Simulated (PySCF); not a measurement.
Precursor series Ta OH-CH3. All species are isolated molecules in the gas phase. One relaxed conformer stands for each flexible species; it need not be the lowest.

All values below come from PySCF with TPSSh-D3(BJ)/def2-TZVP // TPSS-D3(BJ)/def2-SVP. 

```tsv
species	HOMO (eV)	HOMO–LUMO gap (eV)	mean distance from the central atom to its bonded neighbours (Å)	coordination number
0 of 5 OH replaced by CH3	-7.63	6.28	1.938	5
2 of 5 OH replaced by CH3 ([Ta(OH)3(CH3)2])	-6.46	___	___	5
3 of 5 OH replaced by CH3	___	4.88	___	5
4 of 5 OH replaced by CH3	-6.30	4.17	2.143	5
```

Task: Fill in the missing entries.

Result: 
- 2 of 5 OH replaced by CH3 ([Ta(OH)3(CH3)2]), HOMO–LUMO gap (eV): 5.45
- 2 of 5 OH replaced by CH3 ([Ta(OH)3(CH3)2]), mean distance from the central atom to its bonded neighbours (Å): 2.033
- 3 of 5 OH replaced by CH3, HOMO (eV): -6.36
- 3 of 5 OH replaced by CH3, mean distance from the central atom to its bonded neighbours (Å): 2.089
